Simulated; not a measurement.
The numbers below are computed, except where a source is named.
Species: the antimony ion Sb+. Configuration: [Kr] 4d10 5s2 5p2 (the NIST ground configuration). Code: a radial shooting solver on a logarithmic mesh with Libxc functionals. Model: Dirac Kohn-Sham, LDA (Slater exchange, Perdew-Zunger correlation), spin-unpolarised, spherical densities, point nucleus; open shells fill j = l - 1/2 first.

Unscreened Slater integrals over Kohn-Sham orbitals (cm^-1). Large and small components are both included. Empty in this configuration: 5p3/2.

integral,value
"F0(5p1/2,5p1/2)",76286
"F0(5p1/2,5s1/2)",82793
"G1(5p1/2,5s1/2)",54763
"F0(5p1/2,4d5/2)",96086
"G3(5p1/2,4d5/2)",8083.7
"F0(5p1/2,4d3/2)",96219
"G1(5p1/2,4d3/2)",8926.1
"F0(5p1/2,5p3/2)",74773
"G2(5p1/2,5p3/2)",39787
"F0(5s1/2,5s1/2)",91732
"F0(5s1/2,4d5/2)",112530
"G2(5s1/2,4d5/2)",15077
"F0(5s1/2,4d3/2)",112740
"G2(5s1/2,4d3/2)",14553
"F0(5s1/2,5p3/2)",80773
"G1(5s1/2,5p3/2)",51724
"F0(4d5/2,4d5/2)",191750
"F2(4d5/2,4d5/2)",96126
"F4(4d5/2,4d5/2)",63337
"F0(4d5/2,4d3/2)",192980
"F2(4d5/2,4d3/2)",96731
"G2(4d5/2,4d3/2)",96652
"G4(4d5/2,4d3/2)",63698
"F0(4d5/2,5p3/2)",92732
"F2(4d5/2,5p3/2)",24083
"G1(4d5/2,5p3/2)",7971.8
"G3(4d5/2,5p3/2)",7097.5
"F0(4d3/2,4d3/2)",194240
"F2(4d3/2,4d3/2)",97372
"F0(4d3/2,5p3/2)",92853
"F2(4d3/2,5p3/2)",23759
"G1(4d3/2,5p3/2)",7657.3
"G3(4d3/2,5p3/2)",6878.4
"F0(5p3/2,5p3/2)",73369
"F2(5p3/2,5p3/2)",39197

Run time: the run behind this took 0.18 s of wall time on one thread (processor not recorded).
